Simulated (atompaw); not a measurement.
**Plane-wave convergence, PAW (atompaw) potential for manganese**

```json
{"Element": "Mn", "Generator": "atompaw 4.2.0.5", "Type": "PAW", "Functional": "PBEsol", "Relativity": "scalar-relativistic", "Frozen core": "[Ne]", "Valence charge": "15", "Reference configuration": "3s2 3p6 3d5 4s2 4p0", "Partial waves": "3s (bound): rc 1.35 bohr; 4s (bound): rc 1.75 bohr; 3p (bound): rc 1.60 bohr; 4p (bound, empty): rc 1.75 bohr; 3d (bound): rc 1.35 bohr; 3d channel at 1 Ry: rc 1.35 bohr", "Local potential": "ultrasoft scheme with l = 3 at 0.5 Ry, radius 1.60 bohr", "Core correction": "smooth core density matched at 1.45 bohr", "Augmentation charge": "gaussian compensation charge, radius 1.30 bohr; PAW radius 1.75 bohr; waves and projectors: custom polynom gramschmidtortho"}
```

The pseudo-atom Hamiltonian at the reference potential is diagonalised in spherical Bessel functions j_l(qr) that vanish at 20 bohr, with q² up to the cutoff. All-electron valence levels (Ry): 3s -6.2947, 4s -0.3767, 3p -4.0044, 4p -0.0990, 3d -0.4994.

How do the lowest levels (Ry) of each channel move with the cutoff, and are there ghosts?

| cutoff (Ry) | s #1 | s #2 | s #3 | p #1 | p #2 | p #3 | d #1 | f #1 | f #2 | Σ f·Δε (mRy) |
| --- | --- | --- | --- | --- | --- | --- | --- | --- | --- | --- |
| 8 | -4.7160 | -0.3320 | 0.0099 | -1.6085 | -0.0365 | 0.0638 | 0.0556 | 0.1103 | 0.2345 | 20396.9 |
| 18 | -6.2378 | -0.3764 | 0.0056 | -3.8731 | -0.0974 | 0.0472 | 0.0383 | 0.1103 | 0.2345 | 3590.8 |
| 35 | -6.2939 | -0.3766 | 0.0056 | -4.0024 | -0.0990 | 0.0469 | -0.4370 | 0.1103 | 0.2345 | 325.8 |
| 50 | -6.2945 | -0.3767 | 0.0056 | -4.0039 | -0.0990 | 0.0469 | -0.4968 | 0.1103 | 0.2345 | 16.3 |
| 80 | -6.2947 | -0.3767 | 0.0056 | -4.0043 | -0.0990 | 0.0469 | -0.4985 | 0.1103 | 0.2345 | 4.8 |
| 120 | -6.2947 | -0.3767 | 0.0056 | -4.0044 | -0.0990 | 0.0469 | -0.4993 | 0.1103 | 0.2345 | 0.7 |
| 400 | -6.2947 | -0.3767 | 0.0056 | -4.0044 | -0.0990 | 0.0469 | -0.4994 | 0.1103 | 0.2345 | 0.0 |

Result: no extra level below or beside the all-electron valence levels (s, p, d, f tested); 10 mRy is reached at 70 Ry and 1 mRy at 100 Ry.

The atompaw run behind this took 5 s on one thread (processor not recorded).
